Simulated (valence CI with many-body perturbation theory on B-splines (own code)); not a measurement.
Results of a calculation; reference values are marked as such.
## Sensitivity of CI+MBPT for Es XCIII

Method: configuration interaction combined with many-body perturbation theory (CI+MBPT): five valence electrons over a frozen Dirac-Fock core [He], a basis of 6 s, 6 p, 5 d, 3 f, 1 g functions for each j, with the one-electron correlation potential Σ1, the two-electron term Σ2, the three-electron term Σ3, Breit, model QED; selected CI, second order for the rest, scaled by the run's own slope (own B-spline code, finite nucleus).

The last digits are not significant, and no measured levels were compared; by estimate large intervals hold to a few tenths of a per cent, small ones and those within an open d or f shell to about a per cent. Among the levels kept, up to 1900 cm⁻¹ of a level comes from second order outside the variational space, and about a tenth of that is noise between levels of different J, which matters for small intervals.

The reference run has the lowest level (2s^2 2p1/2^2 2p3/2) J=3/2 and an ionisation energy of 31130.5 eV. Its largest variational space holds 9999 state functions.

Levels are named by their leading jj configuration (3d3/2^4 stands for four electrons in 3d with j = 3/2), which in mixed levels can hold well under half, so a name can repeat and another be missing. Letters in brackets count levels of one name in rising energy.

Changed runs:
A. natural orbitals for correlation on → off
B. selection threshold (hartree) 2e-08 → 1e-05
C. logarithmic knot step 0.27 → 0.2; QED terms on → off
D. Davidson tolerance 2e-05 → 0.03 (bad on purpose)

Excitation energies of the reference run in eV, and shifts in cm⁻¹:

```
                       Level  Reference       A     B        C  D
  (2s^2 2p1/2 2p3/2^2) J=3/2       5715  -13654  -2.6   -12098  0
  (2s^2 2p1/2 2p3/2^2) J=5/2       5733  -12754   -18   -12184  0
  (2s^2 2p1/2 2p3/2^2) J=1/2       5823  -10712   -11   -11696  0
  (2s 2p1/2^2 2p3/2^2) J=5/2       6279   -9047   -10  +405716  0
  (2s 2p1/2^2 2p3/2^2) J=1/2       6443   -3577   -11  +406543  0
  (2s 2p1/2^2 2p3/2^2) J=3/2       6445   -3919  -4.4  +406811  0
        (2s^2 2p3/2^3) J=3/2      11565  -19967  -4.5   -19859  0
(2s 2p1/2 2p3/2^3) J=3/2 [a]      12046  -18651  -3.6  +395643  0
    (2s 2p1/2 2p3/2^3) J=5/2      12089  -17445   -14  +395411  0
    (2s 2p1/2 2p3/2^3) J=1/2      12206  -14819   -10  +396349  0
(2s 2p1/2 2p3/2^3) J=3/2 [b]      12207  -13806  -5.5  +396359  0
     (2p1/2^2 2p3/2^3) J=3/2      12830   -4786  -4.5  +810557  0
      Ionisation energy (eV)    31130.5    -2.3     0    +10.1  0
```

No effect on these energies: D.

Time and hardware: 5 timed runs behind this needed 6.9 to 8.9 s of wall time each (median 8.1 s), on one thread of Arm Neoverse V2. The hosts were shared with other jobs.
